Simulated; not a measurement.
Results of a calculation; reference values are marked as such.
Problem. These are the eigenvalues of the occupied orbitals of an atom or ion with whole-number occupations (eV). Level of theory: scalar-relativistic Kohn-Sham, PBE, spin-unpolarised, spherical densities, point nucleus (a radial shooting solver on a logarithmic mesh with Libxc functionals).

| orbital | eigenvalue |
|---|---|
| 1s | -163639.0 |
| 2s | -39117.94 |
| 2p | -32754.71 |
| 3s | -15668.88 |
| 3p | -13853.57 |

Which element is it, and in what charge state? The configuration may be excited.

Solution. Z = 103, lawrencium, charge +89: Lr89+ in [Ne] 3s2 3p2. The list shows which subshells hold electrons but not how many an open one holds; the 1s level, -6013.6 hartree, gives Z - s = 109.7 by -(Z - s)^2/2, which with screening and relativity narrows Z to a few neighbours, and the depths of the outer levels then fix element, charge and occupations together.

Run time: the run behind this took 0.06 s (wall time) on one thread (processor not recorded).
